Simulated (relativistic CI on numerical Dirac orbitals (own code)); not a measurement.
## Electric-dipole lines of Ds LXXXI

Method of calculation: Dirac-Coulomb-Breit CI, separate exchange-only KLI orbitals for each configuration, model QED, unscaled Slater integrals (own radial code, finite nucleus).

CI space (outside the closed core [Ar]): 3d¹⁰4s², 3d¹⁰4s4p, 3d¹⁰4p², 3d¹⁰4s4d, 3d¹⁰4s4f, 3d¹⁰4d², 3d¹⁰4f², 3d¹⁰4p4d, 3d¹⁰4p4f, 3d¹⁰4d4f, 3d¹⁰4s5s, 3d¹⁰4s5p, 3d¹⁰4s5d, 3d¹⁰4s5f, 3d¹⁰4s5g, 3d¹⁰4s6s, 3d⁹4s²4p, 3d¹⁰4s6p, 3d¹⁰4s6d, 3d¹⁰4s6f, 3d⁹4s²4d, 3d¹⁰4s7s, 3d⁹4s²4f, 3d⁹4s²5s, 3d⁹4s²5p, 3d⁹4s²5d. Double excitations out of closed p, d and f shells are left out; levels of such configurations are missing from the list, as are those of other unlisted configurations, and high levels can miss mixing partners. These lack a partner that the ground configuration has and come out too high: 3d⁹4s²4p, 3d⁹4s²4d, 3d⁹4s²4f, 3d⁹4s²5s, 3d⁹4s²5p.

| λ vac (nm) | Lower | Upper | A (s⁻¹) | log gf | S velocity/length |
| --- | --- | --- | --- | --- | --- |
| 0.20464 | 3d¹⁰4s² ¹S0 [1] | 3d⁹4s²4f ¹P°1 [164] | 2.29e+15 | 0.64 | 0.95 |
| 0.21809 | 3d¹⁰4s² ¹S0 [1] | 3d⁹4s²4f ¹P°1 [156] | 1.98e+15 | 0.63 | 0.94 |
| 0.48275 | 3d¹⁰4s4d ³D2 [10] | 3d¹⁰4s5f ³F°3 [96] | 1.02e+14 | 0.40 | 0.98 |
| 0.50680 | 3d¹⁰4s4d ³D3 [11] | 3d¹⁰4s5f ³F°4 [97] | 1.17e+14 | 0.61 | 0.98 |
| 0.50964 | 3d¹⁰4s4d ¹D2 [12] | 3d¹⁰4s5f ¹F°3 [98] | 1.10e+14 | 0.48 | 0.98 |
| 0.55643 | 3d¹⁰4s4f ³F°2 [17] | 3d¹⁰4s5g ³G3 [101] | 1.93e+14 | 0.80 | 0.98 |
| 0.55676 | 3d¹⁰4s4f ³F°3 [18] | 3d¹⁰4s5g ³G4 [102] | 2.01e+14 | 0.92 | 0.98 |
| 0.56594 | 3d¹⁰4s4f ³F°4 [19] | 3d¹⁰4s5g ³G5 [103] | 2.07e+14 | 1.04 | 0.98 |
| 0.56731 | 3d¹⁰4s4f ¹F°3 [20] | 3d¹⁰4s5g ¹G4 [104] | 1.98e+14 | 0.93 | 0.98 |
| 1.0654 | 3d¹⁰4s4p ³P°1 [3] | 3d¹⁰4s4d ³D2 [10] | 3.42e+13 | 0.46 | 1.01 |
| 1.0675 | 3d¹⁰4p² ³P0 [4] | 3d¹⁰4p4d ³D°1 [14] | 3.37e+13 | 0.24 | 1.02 |
| 1.0736 | 3d¹⁰4p4f ³G4 [24] | 3d¹⁰4d4f ³H°5 [62] | 2.31e+13 | 0.64 | 1.06 |
| 1.0818 | 3d¹⁰4p4f ³G3 [21] | 3d¹⁰4d4f ³H°4 [54] | 2.42e+13 | 0.58 | 1.04 |
| 1.1330 | 3d¹⁰4s4p ³P°2 [5] | 3d¹⁰4p² ³P2 [25] | 2.15e+13 | 0.32 | 1.01 |
| 1.1424 | 3d¹⁰4s² ¹S0 [1] | 3d¹⁰4s4p ¹P°1 [6] | 2.90e+13 | 0.23 | 0.92 |
| 1.1511 | 3d¹⁰4s4d ³D2 [10] | 3d¹⁰4p4d ³F°3 [30] | 2.98e+13 | 0.62 | 1.02 |
| 1.1525 | 3d¹⁰4s4f ³F°4 [19] | 3d¹⁰4p4f ³G5 [45] | 1.99e+13 | 0.64 | 1.01 |
| 1.1629 | 3d¹⁰4s4d ³D3 [11] | 3d¹⁰4p4d ³F°4 [31] | 2.11e+13 | 0.59 | 1.01 |
| 1.1631 | 3d¹⁰4s4p ¹P°1 [6] | 3d¹⁰4p² ³P2 [25] | 2.16e+13 | 0.34 | 1.01 |
| 2.7416 | 3d¹⁰4s4p ³P°2 [5] | 3d¹⁰4s4d ³D3 [11] | 2.05e+12 | 0.21 | 1.02 |

Terms are leading LS components. Brackets give the number of a level in order of energy, since labels repeat. The list gives strong lines, with weight on those to low levels, among the lowest 190 of 202 levels, so that lines to higher ones, which can be the strongest, are missing. Levels whose partners in the same complex of configurations lie outside the list can be far off, and so can their lines. Rates are taken at the computed energies, electric ones in the length gauge. A velocity-to-length ratio far from 1 marks an uncertain rate.

At this charge energies of transitions that change n are usually good to better than 1 %, and those within a shell (Δn = 0) to a few per cent.

Q: From the table, what is the radiative lifetime of 3d¹⁰4p² ³P2?

A: The listed rates from this level add up to about 4.31e+13 s⁻¹, 100 % of its decay; with all channels τ = 2.32e-14 s.

LS names give the leading component of a level, which can be under half, so a name can repeat, a term be missing and a line seem to break the LS rules.

Timing: the calculation behind this needed 1.8 s of wall time on one thread of Arm Neoverse V2. The host was shared, so the time is rough.
